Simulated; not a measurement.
Start from `F[SiH]1C[Se]1` and change one atom or group to get `O[SiH]1C[Se]1`.

PBE0-D4/def2-TZVP geometries, multiplicity 1. Each molecule was computed in one conformer, which needn't be the lowest.

Scalar relativity is left out up to krypton.

```json
{"property": "LUMO energy (PBE0/def2-TZVPP) / eV", "`F[SiH]1C[Se]1`": "-0.62"}
{"property": "zero-point energy (PBE0-D4/def2-TZVP) / kJ/mol", "`F[SiH]1C[Se]1`": "102.9"}
{"property": "LUMO energy (PBE/def2-TZVPP) / eV", "`F[SiH]1C[Se]1`": "-1.54"}
{"property": "LUMO energy (ωB97M-V/def2-TZVPP) / eV", "`F[SiH]1C[Se]1`": "1.33"}
{"property": "HOMO energy (PBE0/def2-TZVPP) / eV", "`F[SiH]1C[Se]1`": "-6.98"}
{"property": "HOMO–LUMO gap (PBE0/def2-TZVPP) / eV", "`F[SiH]1C[Se]1`": "6.36"}
```

(1) What does the change do to each property? (An estimate is asked.)

## Answers

(1) The program gave:
```
                                      property  `O[SiH]1C[Se]1`  shift
            LUMO energy (PBE0/def2-TZVPP) / eV            -0.32   0.30
zero-point energy (PBE0-D4/def2-TZVP) / kJ/mol            131.7   28.8
             LUMO energy (PBE/def2-TZVPP) / eV            -1.23   0.31
         LUMO energy (ωB97M-V/def2-TZVPP) / eV             1.52   0.19
            HOMO energy (PBE0/def2-TZVPP) / eV            -6.60   0.38
          HOMO–LUMO gap (PBE0/def2-TZVPP) / eV             6.28  -0.08
```

With PBE0 the HOMO rises by 0.38 eV and the LUMO rises by 0.30 eV, so the gap narrows by about 0.08 eV. PBE moves the HOMO by 0.38 eV and ωB97M-V by 0.38 eV. The zero-point energy changes by 28.8 kJ/mol with +3 modes.

Spin–orbit coupling is left out; it splits and shifts lone-pair levels of the heavy atoms by tenths of an eV.

Positive LUMOs are unbound, so they and the gaps depend on the basis.

Wall times of runs on species here (7 to 8 atoms): PBE0-D4/def2-TZVPP single point (2 runs), 2.5 to 4.1 s each; B97M-V/def2-TZVPP single point (2 runs), 7.5 to 13 s each; wB97M-V/def2-TZVPP single point (2 runs), 9 to 16 s each; PBE0-D4/def2-TZVP relaxation (2 runs), 25 to 40 s each; PBE0-D4/def2-TZVP vibrational analysis (2 runs), 93 s to 2.2 min each. They ran on 2 to 4 threads of Arm Neoverse V1. The hosts were shared, so the times are rough. The program was a development build.
